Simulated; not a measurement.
An input meant for C₄H₆Cl₄N₂Sn⁻, that is cis-Sn(NCMe)2Cl4 with one electron more (charge -1, doublet).

```yaml
crystal:
  periodic: [false, false, false]
  atoms:
    - {symbol: Sn, position_ang: [-0.904870, 0.014266, -0.855335]}
    - {symbol: N, position_ang: [-0.713630, 0.006574, 1.615047]}
    - {symbol: C, position_ang: [-1.496578, 0.007612, 2.482627]}
    - {symbol: C, position_ang: [-2.529423, 0.009101, 3.498249]}
    - {symbol: H, position_ang: [-3.509489, 0.017096, 2.976929]}
    - {symbol: H, position_ang: [-2.451217, 0.910239, 4.137604]}
    - {symbol: H, position_ang: [-2.461605, -0.898411, 4.129748]}
    - {symbol: Cl, position_ang: [-0.687556, 0.017838, -3.238802]}
    - {symbol: N, position_ang: [1.552737, -0.007777, -0.847699]}
    - {symbol: C, position_ang: [2.466399, -0.016130, -1.574292]}
    - {symbol: C, position_ang: [3.557355, -0.026421, -2.527739]}
    - {symbol: H, position_ang: [3.122929, -0.023696, -3.548648]}
    - {symbol: H, position_ang: [4.177775, -0.935373, -2.401938]}
    - {symbol: H, position_ang: [4.193325, 0.872019, -2.403762]}
    - {symbol: Cl, position_ang: [-3.274221, 0.033525, -0.476960]}
    - {symbol: Cl, position_ang: [-0.501296, 2.339092, -0.476023]}
    - {symbol: Cl, position_ang: [-0.540665, -2.319555, -0.489018]}
basis:
  gaussian: {orbitals: def2-mTZVPP}
total_charge: -1
magnetization: {spin_polarized: true, initial_magnetization: 1}
hamiltonian: {xc: {name: M06-2X}}
scf: {omitted_lower_state_checks: [starts]}
output: {forces: true}
```

```sh
$ dft run in.yaml --threads 2 --pin off --events-out ev --progress --plain --max-ram 32768MiB --backend cuda --devices 0, --max-vram 18GiB
```

Output, abridged:

```
Error: YAML parse error: error: line 25 column 19: hamiltonian.xc: no functional is named "M06-2X"; the names, which are not case-sensitive, are SVWN5, SPW92, PBE, PBE0, PBEsol, revPBE, revPBE0, RPBE, rPW86-PBE, HSE06, wPBEh, LC-wPBE, HISS, HF, BLYP, B3LYP, B3LYP5, BHLYP, CAM-B3LYP, r2SCAN, r2SCANh, r2SCAN0, r2SCAN50, B97, wB97, wB97X, wB97X-V, B97M-V, wB97M-V, B2PLYP, B2GP-PLYP, PBE0-DH, PBE-QIDH
23 | total_charge: -1
24 | magnetization: {spin_polarized: true, initial_magnetization: 1}
25 | hamiltonian: {xc: {name: M06-2X}}
26 | scf: {omitted_lower_state_checks: [starts]}
27 | output: {forces: true}
```

In this input the method's name isn't one that the program takes here. The program refused the input.

The run behind this (17 atoms in its input) lasted 0.05 s of wall time on one NVIDIA H100 GPU, with 2 threads of AMD EPYC 7R13. The host and GPU were shared with other jobs. The program was a development build.
